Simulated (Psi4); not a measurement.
C₃H₁₁AlO, charge -1, doublet, at a GFN2-xTB geometry of the parent state (such geometries of metal compounds can be far from the true shape) (a state made from the parent by changing its charge; the spin is typed, not shown lowest) (a gas-phase anion, which may not be bound at this level); Psi4 with MP2/STO-3G.

Psi4 was given this input:
```
memory 2 GB

molecule mol {
-1 2
Al    0.058149   -0.688594   -0.144832
C     1.270967    0.878045   -1.064865
H     2.330773    0.747483   -0.896085
H     0.947658    1.858684   -0.730408
H     1.032544    0.738046   -2.111705
C     1.499795   -0.217814    1.471345
H     1.717035    0.808340    1.762916
H     2.420585   -0.721530    1.191382
H     1.041167   -0.752127    2.303607
C    -1.490032   -0.300498   -1.496626
H    -1.759232    0.740690   -1.720394
H    -2.411210   -0.809938   -1.187494
H    -1.201686   -0.755218   -2.449185
O    -1.199801    0.406479    1.193259
H    -1.971861    0.759030    0.741048
H    -0.987683    0.928024    1.973936
}

set {
  basis sto-3g
  reference uhf
}

energy('mp2')
print_variables()
```

It wrote (shortened):

```
    SCF Algorithm Type (re)set to DF.

   => Loading Basis Set <=

    Name: STO-3G
    Role: ORBITAL
    Keyword: BASIS

         ---------------------------------------------------------
                                   SCF
               by Justin Turney, Rob Parrish, Andy Simmonett
                          and Daniel G. A. Smith
                              UHF Reference
         ---------------------------------------------------------

  ==> Geometry <==

    Molecular point group: c1
    Full point group: C1

    Geometry (in Angstrom), charge = -1, multiplicity = 2:

       Center              X                  Y                   Z               Mass
    ------------   -----------------  -----------------  -----------------  -----------------
         AL           0.070205656614    -0.642051486859    -0.155550874724    26.981538530000
         C            1.283023656614     0.924587513141    -1.075583874724    12.000000000000
         H            2.342829656614     0.794025513141    -0.906803874724     1.007825032230
         H            0.959714656614     1.905226513141    -0.741126874724     1.007825032230
         H            1.044600656614     0.784588513141    -2.122423874724     1.007825032230
         C            1.511851656614    -0.171271486859     1.460626125276    12.000000000000
         H            1.729091656614     0.854882513141     1.752197125276     1.007825032230
         H            2.432641656614    -0.674987486859     1.180663125276     1.007825032230
         H            1.053223656614    -0.705584486859     2.292888125276     1.007825032230
         C           -1.477975343386    -0.253955486859    -1.507344874724    12.000000000000
         H           -1.747175343386     0.787232513141    -1.731112874724     1.007825032230
         H           -2.399153343386    -0.763395486859    -1.198212874724     1.007825032230
         H           -1.189629343386    -0.708675486859    -2.459903874724     1.007825032230
         O           -1.187744343386     0.453021513141     1.182540125276    15.994914619570
         H           -1.959804343386     0.805572513141     0.730329125276     1.007825032230
         H           -0.975626343386     0.974566513141     1.963217125276     1.007825032230

  Running in c1 symmetry.

  Rotational constants: A =      0.12310  B =      0.09206  C =      0.06740 [cm^-1]
  Rotational constants: A =   3690.37436  B =   2760.00055  C =   2020.52219 [MHz]
  Nuclear repulsion =  231.461838326572433

  Charge       = -1
  Multiplicity = 2
  Electrons    = 51
  Nalpha       = 26
  Nbeta        = 25

  ==> Algorithm <==

  SCF Algorithm Type is DF.
  DIIS enabled.
  MOM disabled.
  Fractional occupation disabled.
  Guess Type is SAD.
  Energy threshold   = 1.00e-08
  Density threshold  = 1.00e-08
  Integral threshold = 1.00e-12

  ==> Primary Basis <==

  Basis Set: STO-3G
    Blend: STO-3G
    Number of shells: 28
    Number of basis functions: 40
    Number of Cartesian functions: 40
    Spherical Harmonics?: true
    Max angular momentum: 1

   => Loading Basis Set <=

    Name: (STO-3G AUX)
    Role: JKFIT
    Keyword: DF_BASIS_SCF

  ==> Integral Setup <==

  SCF_SUBTYPE=INCORE selected. In-core MEM_DF algorithm will be used.
  Using in-core AOs.

  ==> MemDFJK: Density-Fitted J/K Matrices <==

    J tasked:                   Yes
    K tasked:                   Yes
    wK tasked:                   No
    Algorithm:                 Core
    Schwarz Cutoff:           1E-12
    Mask sparsity (%):       1.2500
    Fitting Condition:        1E-10

   => Auxiliary Basis Set <=

  Basis Set: (STO-3G AUX)
    Blend: DEF2-UNIVERSAL-JKFIT
    Number of shells: 204
    Number of basis functions: 628
    Number of Cartesian functions: 735
    Spherical Harmonics?: true
    Max angular momentum: 4

  Minimum eigenvalue in the overlap matrix is 2.3701157700E-01.
  Reciprocal condition number of the overlap matrix is 1.0213030574E-01.
[...]

    Alpha Occupied:

[...]
    Alpha Virtual:

[...]
    Beta Occupied:

[...]
      25A      0.078955

    Beta Virtual:

[...]
    Final Occupation by Irrep:
              A
    DOCC [    25 ]
    SOCC [     1 ]
    NA   [    26 ]
    NB   [    25 ]

  @DF-UHF Final Energy:  -431.16835426010243

   => Energetics <=

    Nuclear Repulsion Energy =            231.4618383265724333
    One-Electron Energy =               -1070.3592457566194298
    Two-Electron Energy =                 407.7290531699445637
    Total Energy =                       -431.1683542601024328

  UHF NO Occupations:
  HONO-2 :   24  A 1.9989274
  HONO-1 :   25  A 1.9975098
  HONO-0 :   26  A 1.0000000
  LUNO+0 :   27  A 0.0024902
  LUNO+1 :   28  A 0.0010726
  LUNO+2 :   29  A 0.0004539
  LUNO+3 :   30  A 0.0000615

Computation Completed

Properties will be evaluated at   0.000000,   0.000000,   0.000000 [a0]

Properties computed using the SCF density matrix

 Multipole Moments:

 ------------------------------------------------------------------------------------
     Multipole            Electronic (a.u.)      Nuclear  (a.u.)        Total (a.u.)
 ------------------------------------------------------------------------------------

 L = 1.  Multiply by 2.5417464519 to convert [e a0] to [Debye]
 Dipole X            :         -3.1100834            1.1391871           -1.9708964
 Dipole Y            :         -4.3625124            4.3976150            0.0351027
 Dipole Z            :          2.2649601           -1.0127907            1.2521694
 Magnitude           :                                                    2.3352929

 ------------------------------------------------------------------------------------

  //>>>>>>>>>>>>>>>>>>>>>>>>>>>>>>>>>>>//
  //               DFMP2               //
  //<<<<<<<<<<<<<<<<<<<<<<<<<<<<<<<<<<<//

   => Loading Basis Set <=

    Name: (STO-3G AUX)
    Role: RIFIT
    Keyword: DF_BASIS_MP2

	 --------------------------------------------------------
	                          DF-MP2
	      2nd-Order Density-Fitted Moller-Plesset Theory

	        Rob Parrish, Justin Turney, Andy Simmonett,
	           Ed Hohenstein, and C. David Sherrill
	 --------------------------------------------------------

	 --------------------------------------------------------
	                 NBF =    40, NAUX =   408
	 --------------------------------------------------------
	   CLASS    FOCC     OCC    AOCC    AVIR     VIR    FVIR
	   ALPHA       0      26      26      14      14       0
	    BETA       0      25      25      15      15       0
	 --------------------------------------------------------

	-----------------------------------------------------------
	 ==================> DF-MP2 Energies <====================
	-----------------------------------------------------------
	 Reference Energy          =    -431.1683542601024328 [Eh]
	 Singles Energy            =      -0.0000000000000000 [Eh]
	 Same-Spin Energy          =      -0.0221118998222699 [Eh]
	 Opposite-Spin Energy      =      -0.1972671952523433 [Eh]
	 Correlation Energy        =      -0.2193790950746133 [Eh]
	 Total Energy              =    -431.3877333551770334 [Eh]
	-----------------------------------------------------------
	 ================> DF-SCS-MP2 Energies <==================
	-----------------------------------------------------------
	 SCS Same-Spin Scale       =       0.3333333333333333 [-]
	 SCS Opposite-Spin Scale   =       1.2000000000000000 [-]
	 SCS Same-Spin Energy      =      -0.0073706332740900 [Eh]
	 SCS Opposite-Spin Energy  =      -0.2367206343028120 [Eh]
	 SCS Correlation Energy    =      -0.2440912675769020 [Eh]
	 SCS Total Energy          =    -431.4124455276793242 [Eh]
	-----------------------------------------------------------

  Variable Map:
  ----------------------------------------------------------------------------
[...]
  Array Variable Map:
  ----------------------------------------------------------------------------
[...]
[...]
```
